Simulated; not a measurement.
Reaction (hydrogenolysis of a B–Si bond): `CB(C)[SiH2]Cl` + H₂ → `CBC` + `[SiH3]Cl`

Calculated with an electronic-structure code (gas phase, PBE0-D4/def2-TZVP geometries, no zero-point term in ΔE). CCSD(T)/CBS adds triple-zeta CCSD(T) − MP2 to the extrapolated MP2 energy (def2 sets, frozen cores). This one scheme is used for every species. One conformer a species, not always the lowest.

| level | ΔE (kJ/mol) |
| --- | --- |
| CCSD/def2-TZVPP | -40.4 |
| MP2/CBS(def2) | -30.8 |

(1) What does CCSD(T)/CBS give? (Best estimate.)

Largest T1 diagnostic among the species: 0.010.

Results:

(1) The program gave: -31.7 kJ/mol. The listed levels differ from it by -8.7, 0.9 kJ/mol.

In def2-TZVPP, CCSD(T) changes the Hartree–Fock value by +33.7 kJ/mol (the triples alone add +6.1 kJ/mol) and MP2 changes it by +34.7 kJ/mol. The D4 term adds +14.5 kJ/mol with B3LYP and +8.3 kJ/mol with PBE0; it sums over pairs of atoms, weighted by their polarisabilities, and B3LYP, whose exchange is more repulsive, gets the larger term.

B3LYP here is the variant with VWN-RPA as its local correlation; programs differ in this.

CCSD(T)/CBS has its own doubt, a few kJ/mol and more with outer-core shells, so smaller differences from it don't rank the levels.

Wall-clock times of runs on species here (2 to 13 atoms): PBE0-D4/def2-TZVPP single point (4 runs), 0.05 to 4.3 s each; CCSD(T)/def2-TZVPP single point (4 runs), 0.1 s to 4.1 min each. They ran on 2 to 4 threads of Arm Neoverse V1 (where recorded). Some hosts were shared, and the program was a development build.
